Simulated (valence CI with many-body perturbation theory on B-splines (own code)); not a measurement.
**Bh86+: magnetic and hyperfine properties of the levels**

Computed by configuration interaction combined with many-body perturbation theory (CI+MBPT): three valence electrons over a frozen Dirac-Fock core [Ar], a basis of 7 s, 7 p, 8 d, 6 f, 4 g, 1 h functions for each j, with the one-electron correlation potential Σ1, the two-electron term Σ2, the three-electron term Σ3, Breit, model QED; selected CI, second order for the rest, scaled by the run's own slope (own B-spline code, finite nucleus).

The last digits are not significant, and no measured levels were compared; by estimate large intervals hold to a few tenths of a per cent, small ones and those within an open d or f shell to about a per cent. Excitations out of the core, of the other parity, are not computed and may begin above about 384 eV (a cautious bound); beyond it only levels of the ground parity were kept, without lifetimes. Only levels of the ground parity were solved; by the run's estimate the other parity begins above the list, which can be wrong where configurations are misplaced.

A/g_I is the dipole constant over the nuclear g factor μ/I (μ in nuclear magnetons, uniformly magnetised nucleus), B/Q the quadrupole constant per barn. Both hold the static response of the core; the bare values leave it out. Large factors of s and p1/2 electrons are usually good to 5 to 10 %; those of open d and f shells near neutrality can be off by tens of per cent, and small factors of p3/2, d and f electrons come from cancelling terms and can be off by a factor of two or in sign, in half-filled shells by more. B is blank for J = 1/2, where it vanishes, and for nearly pure S terms. Energies count from the lowest level.

Levels are named by their leading jj configuration (3d3/2^4 stands for four electrons in 3d with j = 3/2), which in mixed levels can hold well under half, so a name can repeat and another be missing. Letters in brackets count levels of one name in rising energy.

```
                    Level  E (eV)      g  A/g_I (MHz)  A/g_I bare  B/Q (MHz/b)  B/Q bare
          (3d3/2^3) J=3/2    0.00  0.752       418000      417000      -315000   -316000
(3d3/2^2 3d5/2) J=5/2 [a]  399.92  1.045       229000      231000      -176000   -177000
    (3d3/2^2 3d5/2) J=3/2  409.42  1.125       182000      185000       -31700    -31600
    (3d3/2^2 3d5/2) J=9/2  411.73  0.999       266000      268000       314000    312000
    (3d3/2^2 3d5/2) J=7/2  414.78  1.008       257000      260000       139000    138000
    (3d3/2^2 3d5/2) J=1/2  417.82  1.734      -217000     -208000                       
(3d3/2^2 3d5/2) J=5/2 [b]  459.01  1.169       155000      159000       520000    518000
```

Time and hardware: the calculation behind this took 12 s (wall time) on one thread of Intel Xeon at 2.3 GHz. The host was shared with other jobs.
